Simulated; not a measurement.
Consider the homolysis of the Ge–Si bond: `[CH3][GeH2][SiH2]N` → `[CH3][GeH2]`• + `N[SiH2]`•.

Program: an electronic-structure code. Geometries: PBE0-D4/def2-TZVP. ΔE: electronic, gas phase. CCSD(T)/CBS adds triple-zeta CCSD(T) − MP2 to the extrapolated MP2 energy (def2 sets, frozen cores). DFT in def2-TZVPP. Open shells (•) are unrestricted, without spin–orbit coupling. For Ge outer-core shells are correlated without core-valence functions, which leaves a few kJ/mol of doubt a bond. Scalar relativity is left out up to krypton. Each species was taken in one conformer, which may not be the lowest.

`[CH3][GeH2][SiH2]N`:

Z-matrix (Å, degrees):
```
C
Ge 1 1.964
H 1 1.091 2 110.2
H 1 1.091 2 110.3 3 -119.9
H 1 1.091 2 110.5 3 120.0
Si 2 2.392 1 111.1 3 57.8
H 2 1.546 1 108.4 3 -63.2
H 2 1.545 1 109.0 3 -179.2
N 6 1.728 2 115.4 1 -57.9
H 6 1.489 2 108.4 1 61.6
H 6 1.489 2 108.9 1 -179.6
H 9 1.008 6 119.4 2 -65.6
H 9 1.008 6 119.0 2 74.9
```

`[CH3][GeH2]`•:

```xyz
7

C    -0.812   -0.266   -0.121
Ge    0.898    0.690   -0.107
H    -1.092   -0.524   -1.142
H    -1.595    0.353    0.316
H    -0.724   -1.186    0.462
H     2.023   -0.162   -0.738
H     1.302    1.095    1.329
```

`N[SiH2]`•:

Cartesian coordinates in Å:
```
N -0.591 0.580 -0.218
Si 0.366 -0.738 0.351
H -1.228 0.443 -0.987
H -0.957 1.254 0.436
H 1.005 -1.369 -0.842
H 1.405 -0.170 1.261
```

What is ΔE at CCSD(T)/CBS? (Estimate.)

The program gave: +316.8 kJ/mol.

What do these levels give: r2SCAN0-D4, BLYP, BHLYP, HF/def2-SVP, CCSD/def2-SVP, CCSD(T)/def2-TZVPP? (Best estimate.)

The calculation gave: r2SCAN0-D4 288.7, BLYP 265.9, BHLYP 283.8, HF/def2-SVP 220.4, CCSD/def2-SVP 282.4, CCSD(T)/def2-TZVPP 306.4 kJ/mol.

Largest T1 diagnostic among the species: 0.015.

The D4 term adds +14.1 kJ/mol with B3LYP and +8.2 kJ/mol with PBE0; it sums over pairs of atoms, weighted by their polarisabilities, and B3LYP, whose exchange is more repulsive, gets the larger term. From PBE to PBE0 (25 % exact exchange), in def2-TZVPP and without D4, ΔE moves by +5.3 kJ/mol.

B3LYP here is the variant with VWN-RPA as its local correlation; programs differ in this.

Wall-clock times of runs on species here (6 to 13 atoms): PBE0-D4/def2-TZVPP single point (3 runs), 1.4 to 3.8 s each; CCSD(T)/def2-SVP single point (3 runs), 0.9 to 8 s each; r2SCAN0-D4/def2-TZVPP single point (3 runs), 2.4 to 5.5 s each; PBE0-D4/def2-TZVP relaxation (3 runs), 9 to 37 s each; PBE0-D4/def2-TZVP vibrational analysis (3 runs), 27 s to 3.4 min each; CCSD(T)/def2-TZVPP single point (3 runs), 11 s to 3 min each. They ran on 2 to 4 threads of Intel Xeon Platinum 8259CL (where recorded). Some hosts were shared, and the program was a development build.
